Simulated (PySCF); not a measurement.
C6H18Al2, singlet, at a GFN2-xTB geometry (such geometries of metal compounds can be far from the true shape); PySCF with DF-HF/6-31G**.

Here is a job for PySCF.
```python
from pyscf import gto, scf

mol = gto.M(
    atom='''
Al    1.30599286   -0.08017043    0.01531952
Al   -1.30736657    0.08023569    0.00588035
C     0.00057268    1.71120232   -0.42557750
H     0.86744926    2.19976684    0.04693203
H    -0.82879450    2.41348977   -0.24263671
H     0.18047921    1.76550910   -1.50893771
C     1.89649840    0.01391851    1.91168288
H     1.99810478   -0.96473637    2.39113939
H     1.23044911    0.59948281    2.55325096
H     2.88311713    0.48529869    1.98551552
C     2.64066906   -0.01671190   -1.46120642
H     3.37124156   -0.82816706   -1.36730248
H     3.23062863    0.90714505   -1.45569230
H     2.22105639   -0.10462188   -2.46943529
C     0.00123207   -1.70726679   -0.44013061
H    -0.86805000   -2.19964010    0.02397886
H     0.82957574   -2.41122777   -0.25911420
H    -0.17327223   -1.75234429   -1.52479733
C    -1.90585777   -0.03170777    1.89851792
H    -2.87645765   -0.53576786    1.96889671
H    -2.04230282    0.94360784    2.37617745
H    -1.22317578   -0.59380582    2.54360432
C    -2.63190575    0.03050754   -1.48011790
H    -3.22091924   -0.89390715   -1.48852803
H    -2.20460380    0.12908879   -2.48414934
H    -3.36391944    0.84032987   -1.38351006
''',
    basis='6-31g**',
    verbose=4,
)

mf = scf.RHF(mol)
mf = mf.density_fit(auxbasis='def2-universal-jkfit')
mf.kernel()
```

What the program printed (banner, timings and long lists left out):

```
PySCF version 2.14.0

[INPUT] verbose = 4
[INPUT] num. atoms = 26
[INPUT] num. electrons = 80
[INPUT] charge = 0
[INPUT] spin (= nelec alpha-beta = 2S) = 0
[INPUT] symmetry False subgroup None
[INPUT] Mole.unit = angstrom
[INPUT] Symbol           X                Y                Z      unit          X                Y                Z       unit  Magmom
[INPUT]  1 Al     1.305992860000  -0.080170430000   0.015319520000 AA    2.467968826037  -0.151500155989   0.028949697160 Bohr   0.0
[INPUT]  2 Al    -1.307366570000   0.080235690000   0.005880350000 AA   -2.470564761712   0.151623479516   0.011112251017 Bohr   0.0
[INPUT]  3 C      0.000572680000   1.711202320000  -0.425577500000 AA    0.001082208357   3.233703728520  -0.804224919777 Bohr   0.0
[INPUT]  4 H      0.867449260000   2.199766840000   0.046932030000 AA    1.639241528357   4.156956865500   0.088688683170 Bohr   0.0
[INPUT]  5 H     -0.828794500000   2.413489770000  -0.242636710000 AA   -1.566194618546   4.560834669740  -0.458516929666 Bohr   0.0
[INPUT]  6 H      0.180479210000   1.765509100000  -1.508937710000 AA    0.341056278078   3.336328669427  -2.851479010928 Bohr   0.0
[INPUT]  7 C      1.896498400000   0.013918510000   1.911682880000 AA    3.583862571676   0.026302171962   3.612557080220 Bohr   0.0
[INPUT]  8 H      1.998104780000  -0.964736370000   2.391139390000 AA    3.775870802384  -1.823087521707   4.518598572760 Bohr   0.0
[INPUT]  9 H      1.230449110000   0.599482810000   2.553250960000 AA    2.325211828115   1.132858327285   4.824945041683 Bohr   0.0
[INPUT] 10 H      2.883117130000   0.485298690000   1.985515520000 AA    5.448301760742   0.917081612710   3.752080548873 Bohr   0.0
[INPUT] 11 C      2.640669060000  -0.016711900000  -1.461206420000 AA    4.990141309013  -0.031580914021  -2.761279945256 Bohr   0.0
[INPUT] 12 H      3.371241560000  -0.828167060000  -1.367302480000 AA    6.370723248151  -1.565008928786  -2.583827216639 Bohr   0.0
[INPUT] 13 H      3.230628630000   0.907145050000  -1.455692300000 AA    6.105003320879   1.714255699755  -2.750859768638 Bohr   0.0
[INPUT] 14 H      2.221056390000  -0.104621880000  -2.469435290000 AA    4.197188284315  -0.197706699837  -4.666556380436 Bohr   0.0
[INPUT] 15 C      0.001232070000  -1.707266790000  -0.440130610000 AA    0.002328274866  -3.226266654665  -0.831726311938 Bohr   0.0
[INPUT] 16 H     -0.868050000000  -2.199640100000   0.023978860000 AA   -1.640376762429  -4.156717361611   0.045313478179 Bohr   0.0
[INPUT] 17 H      0.829575740000  -2.411227770000  -0.259114200000 AA    1.567670948183  -4.556560109246  -0.489654872986 Bohr   0.0
[INPUT] 18 H     -0.173272230000  -1.752344290000  -1.524797330000 AA   -0.327437059693  -3.311450784045  -2.881449349168 Bohr   0.0
[INPUT] 19 C     -1.905857770000  -0.031707770000   1.898517920000 AA   -3.601549217674  -0.059919001321   3.587678911379 Bohr   0.0
[INPUT] 20 H     -2.876457650000  -0.535767860000   1.968896710000 AA   -5.435717167410  -1.012454521744   3.720675549457 Bohr   0.0
[INPUT] 21 H     -2.042302820000   0.943607840000   2.376177450000 AA   -3.859392993227   1.783160386592   4.490324603867 Bohr   0.0
[INPUT] 22 H     -1.223175780000  -0.593805820000   2.543604320000 AA   -2.311467226401  -1.122130370973   4.806715534061 Bohr   0.0
[INPUT] 23 C     -2.631905750000   0.030507540000  -1.480117900000 AA   -4.973581053168   0.057650895334  -2.797017463066 Bohr   0.0
[INPUT] 24 H     -3.220919240000  -0.893907150000  -1.488528030000 AA   -6.086655232942  -1.689239694290  -2.812910305438 Bohr   0.0
[INPUT] 25 H     -2.204603800000   0.129088790000  -2.484149340000 AA   -4.166097395175   0.243942458851  -4.694361905119 Bohr   0.0
[INPUT] 26 H     -3.363919440000   0.840329870000  -1.383510060000 AA   -6.356886446700   1.587993308591  -2.614455103981 Bohr   0.0

nuclear repulsion = 535.656794882621
number of shells = 106
number of NR pGTOs = 390
number of NR cGTOs = 210
basis = 6-31g**
ecp = {}

******** <class 'pyscf.df.df_jk.DFRHF'> ********
method = DFRHF
initial guess = minao
damping factor = 0
level_shift factor = 0
DIIS = <class 'pyscf.scf.diis.CDIIS'>
diis_start_cycle = 1
diis_space = 8
diis_damp = 0
SCF conv_tol = 1e-09
SCF conv_tol_grad = None
SCF max_cycles = 50
direct_scf = False
Set gradient conv threshold to 3.16228e-05
Initial guess from minao.
******** <class 'pyscf.df.df.DF'> ********
auxbasis = def2-universal-jkfit
init E= -722.016819949864
  HOMO = -0.286263971008583  LUMO = 0.0609214425129463  gap/eV = 9.44740
cycle= 1 E= -721.45575335996  delta_E= 0.561  |g|= 0.442  |ddm|=  3.8
  HOMO = -0.3640389708863  LUMO = 0.14701596980862  gap/eV = 13.90651
cycle= 2 E= -721.533030017672  delta_E= -0.0773  |g|= 0.118  |ddm|= 0.595
  HOMO = -0.392101213658892  LUMO = 0.146954562878959  gap/eV = 14.66845
cycle= 3 E= -721.539289902156  delta_E= -0.00626  |g|= 0.0434  |ddm|= 0.236
  HOMO = -0.383619848580856  LUMO = 0.149160879918569  gap/eV = 14.49770
cycle= 4 E= -721.539910525536  delta_E= -0.000621  |g|= 0.00491  |ddm|= 0.0523
  HOMO = -0.384238338001524  LUMO = 0.14916513329228  gap/eV = 14.51465
cycle= 5 E= -721.539924429765  delta_E= -1.39e-05  |g|= 0.00124  |ddm|= 0.0121
  HOMO = -0.384583819141522  LUMO = 0.149000120590937  gap/eV = 14.51956
cycle= 6 E= -721.539925134813  delta_E= -7.05e-07  |g|= 0.000297  |ddm|= 0.00295
  HOMO = -0.384587948424272  LUMO = 0.149019850813228  gap/eV = 14.52021
cycle= 7 E= -721.539925186549  delta_E= -5.17e-08  |g|= 6.76e-05  |ddm|= 0.000717
  HOMO = -0.384594238059408  LUMO = 0.149017544111288  gap/eV = 14.52032
cycle= 8 E= -721.539925188635  delta_E= -2.09e-09  |g|= 1.6e-05  |ddm|= 0.000125
  HOMO = -0.384595177885225  LUMO = 0.149017122152697  gap/eV = 14.52033
cycle= 9 E= -721.539925188752  delta_E= -1.17e-10  |g|= 2.99e-06  |ddm|= 3.01e-05
  HOMO = -0.384595351054632  LUMO = 0.149017084337634  gap/eV = 14.52033
Extra cycle  E= -721.539925188764  delta_E= -1.14e-11  |g|= 1.2e-06  |ddm|= 6.84e-06
converged SCF energy = -721.539925188764
```
